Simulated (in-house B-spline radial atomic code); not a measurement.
## Ionising the hassium ion Hs⁵⁺ with different functionals

Computed with a radial B-spline atomic code at the basis-set limit: scalar-relativistic (spin-free X2C) Hamiltonian, Fermi nucleus of rms radius 5.96664 fm, spin-polarised at highest spin, spherical fractional occupations for the functionals, the average over the highest-spin determinants for Hartree-Fock. The ionisation energy is the difference of two self-consistent energies, [Rn] 5f14 6d3 → [Rn] 5f14 6d2, without Breit or QED terms; ε is the level of the shell that loses the electron (its least bound occupied spin orbital). There is no spin-orbit coupling in this Hamiltonian.

Hybrids are left out here: with spherical fractional occupations of an open shell their exact exchange keeps a self-interaction that integer-occupation calculations don't have.

| method | rung | ΔSCF (eV) | -ε(6d) (eV) |
| --- | --- | --- | --- |
| Hartree-Fock | Hartree-Fock | 62.88 | 63.35 |
| LDA VWN5 | LDA | 64.21 | 57.83 |
| LDA PW92 | LDA | 64.20 | 57.82 |
| LDA exchange-only | LDA | ? | ? |
| PBE | GGA | ? | ? |
| PBEsol | GGA | 63.99 | 57.64 |
| BLYP | GGA | 63.73 | 57.34 |
| RPBE | GGA | 63.83 | 57.50 |
| PW91 | GGA | 64.01 | 57.66 |
| BP86 | GGA | 64.00 | 57.65 |
| AM05 | GGA | 63.98 | 57.63 |
| OLYP | GGA | 64.01 | 57.66 |
| TPSS | meta-GGA | 63.80 | 57.48 |
| SCAN | meta-GGA | 64.29 | 57.94 |
| r2SCAN | meta-GGA | 64.01 | 57.75 |
| M06-L | meta-GGA | 63.23 | 56.97 |
| revTPSS | meta-GGA | 63.82 | 57.50 |

What does LDA exchange-only give?

ΔSCF 62.88 eV, and -ε(6d) = 56.55 eV.

What does PBE give?

ΔSCF 63.92 eV, and -ε(6d) = 57.57 eV.

How do they compare with the NIST value?

NIST lists 64.0 eV ± 0.5 (semi-empirical, ground level to ground level). Errors run from -1.12 to +0.29 eV; BP86 is closest (+0.00 eV), though others lie within the uncertainty of it, and part of that can be cancellation, since the calculations leave out spin-orbit coupling, Breit-QED terms, multiplet and fine-structure energies. Hartree-Fock also lacks correlation.

Cost: 17 timed runs behind this took 0.63 to 7.8 s of wall time each (median 0.7 s), on one thread (processor not recorded).
